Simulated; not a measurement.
Results of a calculation; reference values are marked as such.
Polarisability of the californium ion Cf3+, [Rn] 5f9, at imaginary frequency. Level of theory: scalar-relativistic Kohn-Sham, PBE, spin-polarised, spherical densities, finite nucleus; open shells are filled with parallel spins first (spin-orbit coupling, left out, can overturn this in heavy ions); Fermi nuclear charge, rms radius 5.84 fm (estimated from 0.836 A^(1/3) + 0.57 fm) (a radial shooting solver on a logarithmic mesh with Libxc functionals). Response by self-consistent Sternheimer equations with the Hartree and adiabatic LDA kernel, the relativistic mass of each level held fixed and spin-orbit coupling left out.

w (hartree),alpha1(iw) (bohr^3)
0.00266,7.655
0.0143,7.652
0.0360,7.638
0.0697,7.594
0.118,7.487
0.186,7.274
0.280,6.913
0.413,6.378
0.605,5.650
0.892,4.701
1.35,3.542
2.12,2.313
3.59,1.243
6.94,0.4918
17.5,0.1123

Static values: alpha1 = 7.655 bohr^3 (1.134 angstrom^3; uncoupled 16.69). C6 = 54.54, triple-dipole C9 = 280.8 atomic units. One-pole (London) frequency 4 C6 / (3 alpha1^2) = 1.241 hartree, against 1.144 for minus the highest occupied eigenvalue.

Timing: the run behind this took 1.6 s (wall time) on one thread (processor not recorded).
